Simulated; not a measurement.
Start from `CCB(O)OC` and change one atom or group to get `CCB(C)O`.

PBE0-D4/def2-TZVP geometries, multiplicity 1. Each molecule was computed in one conformer, which needn't be the lowest.

```tsv
property	`CCB(O)OC`
LUMO energy (PBE/def2-TZVPP) / eV	0.11
HOMO–LUMO gap (ωB97M-V/def2-TZVPP) / eV	12.93
HOMO energy (B3LYP/def2-TZVPP) / eV	-8.18
HOMO energy (ωB97M-V/def2-TZVPP) / eV	-10.73
size of the dipole moment (ωB97M-V/def2-TZVPP) / D	1.67
size of the dipole moment (B3LYP/def2-TZVPP) / D	1.68
```

Problem. Give the same properties after the change, and the shifts. (Estimate.)

Solution. The calculation gave: 
| property | `CCB(C)O` | shift |
| --- | --- | --- |
| LUMO energy (PBE/def2-TZVPP) / eV | -0.31 | -0.42 |
| HOMO–LUMO gap (ωB97M-V/def2-TZVPP) / eV | 12.44 | -0.49 |
| HOMO energy (B3LYP/def2-TZVPP) / eV | -7.94 | 0.24 |
| HOMO energy (ωB97M-V/def2-TZVPP) / eV | -10.44 | 0.29 |
| size of the dipole moment (ωB97M-V/def2-TZVPP) / D | 1.50 | -0.17 |
| size of the dipole moment (B3LYP/def2-TZVPP) / D | 1.50 | -0.18 |

With PBE0 the HOMO rises by 0.26 eV and the LUMO falls by 0.19 eV, so the gap narrows by about 0.45 eV. PBE moves the HOMO by 0.14 eV and ωB97M-V by 0.29 eV. Dipoles are sizes alone; their direction can turn.

B3LYP here is the variant with VWN-RPA as its local correlation; programs differ in this.

Positive LUMOs are unbound, so they and the gaps depend on the basis.

Wall times of runs on species here (14 to 15 atoms): PBE0-D4/def2-TZVPP single point (2 runs), 3 to 3.1 s each on 2 to 4 threads, plus one NVIDIA H100 GPU for one of the runs; PBE0-D4/def2-TZVP vibrational analysis, 3.1 min on 4 threads. They ran on AMD EPYC 7R13 or Arm Neoverse V2. The hosts and some GPUs were shared, and the program was a development build.
